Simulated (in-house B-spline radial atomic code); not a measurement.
Radial electron density of Cf III (Cf2+), [Kr] (4d3/2)3 (4d5/2)6 4f14 5s2 5p6 5d10 5f10 6s2 6p6 7s1. Computed with an all-electron radial atomic-structure program (B-spline basis): Dirac-Hartree-Fock, average of the jj configuration, Fermi nucleus of rms radius 5.84348 fm.

Columns: r (bohr), 4πr²n(r) (electrons per bohr), bar.

```
0.000258     5.22 #
0.000325    7.295 ##
 0.00041    10.11 ##
0.000518    13.92 ###
0.000654    18.96 ####
0.000826     25.6 ######
 0.00104    34.06 ########
 0.00132    45.17 ##########
 0.00166    58.38 ##############
  0.0021    74.54 #################
 0.00265    92.78 ######################
 0.00334    112.1 ##########################
 0.00422    131.1 ##############################
 0.00532    146.7 ##################################
 0.00672    156.3 ####################################
 0.00848    157.5 #####################################
  0.0107    150.8 ###################################
  0.0135    141.1 #################################
  0.0171    137.2 ################################
  0.0215    146.8 ##################################
  0.0272    169.5 #######################################
  0.0343    189.6 ############################################
  0.0433    188.7 ############################################
  0.0546    167.7 #######################################
   0.069    155.6 ####################################
  0.0871    173.5 ########################################
    0.11    189.7 ############################################
   0.139    162.4 ######################################
   0.175    125.2 #############################
   0.221    129.8 ##############################
   0.279    136.9 ################################
   0.352    97.76 #######################
   0.445    56.93 #############
   0.561    49.32 ###########
   0.708    45.06 ##########
   0.894    31.68 #######
    1.13    20.37 #####
    1.42    12.88 ###
     1.8    6.558 ##
    2.27    2.614 #
    2.87   0.9648 
    3.62   0.4206 
    4.57   0.1574 
    5.76  0.03452 
    7.28 0.003402 
    9.18 0.0001294 
    11.6 1.397e-06
```

On this grid the curve has 4 maxima, near 0.00848, 0.0343, 0.11, 0.279 bohr.

The 7s1/2 radial function P(r) = rR(r), positive near the nucleus, with its small component Q(r) (sign convention: Q ≈ (P' + κP/r)/2c):

```csv
r (bohr),P,Q
0.000204,0.01021,-0.003604
0.000325,0.0142,-0.005522
0.000518,0.0194,-0.00795
0.000826,0.026,-0.01104
0.00132,0.03394,-0.01492
0.0021,0.04233,-0.01946
0.00334,0.04907,-0.02426
0.00532,0.04951,-0.02814
0.00848,0.03602,-0.02875
0.0135,0.001335,-0.02283
0.0215,-0.04886,-0.008392
0.0343,-0.0741,0.009734
0.0546,-0.01119,0.0162
0.0871,0.09746,0.001093
0.139,0.02478,-0.01176
0.221,-0.1446,0.00169
0.352,0.07115,0.00685
0.561,0.1536,-0.00506
0.894,-0.2722,-0.001433
1.42,-0.114,0.003415
2.27,0.5117,0.0007894
3.62,0.5874,-0.001239
5.76,0.1852,-0.0005884
9.18,0.01137,-4.184e-05
```

The run behind this took 2.2 s (wall time) on one thread (processor not recorded).
